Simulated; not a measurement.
Program: an electronic-structure code. Geometries: PBE0-D4/def2-TZVP. ΔE: electronic, gas phase. CBS: MP2 limit from def2 TZ/QZ plus the TZ coupled-cluster correction, frozen cores. This one scheme is used for every species. DFT in def2-TZVPP. B3LYP here is the variant with VWN-RPA as its local correlation; programs differ in this. For Ge outer-core shells are correlated without core-valence functions, which leaves a few kJ/mol of doubt a bond. Scalar relativity is left out up to krypton. One conformer a species, not always the lowest.

Consider the ligand exchange at a Ge–C bond: `OC#[C][GeH3]` + `CO[SiH2]S` → `CO[SiH2][S][GeH3]` + `C#CO`.

```csv
level,ΔE (kcal/mol),difference from CCSD(T)/CBS
PBE-D4,-8.1,-0.6
r2SCAN-D4,-7.5,0.0
PBE0-D4,-8.2,-0.7
ωB97X-V,-7.3,0.2
ωB97M-V,-7.8,-0.3
B2PLYP,-6.2,1.3
PBE,-6.7,0.8
PBE0,-7.0,0.5
B3LYP,-5.9,1.6
HF/def2-TZVPP,-5.5,2.0
SCS-MP2/def2-TZVPP,-5.9,1.6
CCSD/def2-TZVPP,-5.9,1.6
CCSD(T)/def2-TZVPP,-6.1,1.4
HF/def2-QZVPP,-5.5,2.0
MP2/def2-QZVPP,-7.4,0.1
HF/CBS(def2),-5.5,2.0
CCSD(T)/CBS,-7.5,0
```

Largest T1 diagnostic among the species: 0.013.

The D4 term adds −2.3 kcal/mol with B3LYP and −1.3 kcal/mol with PBE0; it sums over pairs of atoms, weighted by their polarisabilities, and B3LYP, whose exchange is more repulsive, gets the larger term.

CCSD(T)/CBS has its own doubt, a few kJ/mol and more with outer-core shells, so smaller differences from it don't rank the levels.

Wall times of runs on species here (5 to 13 atoms): PBE0-D4/def2-TZVPP single point (4 runs), 0.45 to 3.6 s each on 2 to 4 threads, plus one NVIDIA H100 GPU for one of the runs; PBE0-D4/def2-TZVP vibrational analysis (3 runs), 10 s to 2.1 min each on 2 to 4 threads, plus one NVIDIA H100 GPU for one of the runs. They ran on AMD EPYC 7R13 or Arm Neoverse V2. The hosts and some GPUs were shared with other jobs. The program was a development build.
